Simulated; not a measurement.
Results of a calculation; reference values are marked as such.
All-electron atom: neutral moscovium in [Rn] 5f14 6d10 7s2 7p3 (a chosen configuration; the ground configuration is not known). Code: a radial shooting solver on a logarithmic mesh with Libxc functionals. Model: Dirac Kohn-Sham, PBE, spin-unpolarised, spherical densities, finite nucleus; open shells fill j = l - 1/2 first; Fermi nuclear charge, rms radius 6.1 fm (estimated from 0.836 A^(1/3) + 0.57 fm).

Radial electron density D(r) = 4 pi r^2 rho(r):

| r (bohr) | D(r) (e/bohr) |
|---|---|
| 0.001168 | 101.9 |
| 0.001622 | 133.0 |
| 0.002251 | 166.2 |
| 0.003125 | 195.9 |
| 0.004304 | 214.2 |
| 0.005975 | 214.9 |
| 0.008294 | 198.1 |
| 0.01151 | 179.6 |
| 0.01598 | 185.1 |
| 0.02219 | 217.6 |
| 0.0308 | 233.6 |
| 0.04276 | 205.9 |
| 0.05936 | 202.4 |
| 0.0824 | 239.3 |
| 0.1144 | 200.5 |
| 0.1588 | 171.3 |
| 0.2187 | 185.3 |
| 0.3035 | 107.2 |
| 0.4214 | 79.95 |
| 0.585 | 69.30 |
| 0.812 | 37.75 |
| 1.127 | 21.36 |
| 1.565 | 11.48 |
| 2.172 | 4.994 |
| 3.016 | 1.655 |
| 4.186 | 0.4475 |
| 5.811 | 0.1040 |
| 8.067 | 0.01667 |
| 11.2 | 0.001235 |

D(r) has 5 maxima, at r = 0.00513, 0.0291, 0.0858, 0.202, 0.464 bohr, and minima at 0.0129, 0.0514, 0.148, 0.395 bohr, inside which lie 2.30, 10.45, 30.38, 63.79 electrons.

Timing: the calculation behind this took 0.21 s (wall time) on one thread of Arm Neoverse V2. The host was shared with other jobs.
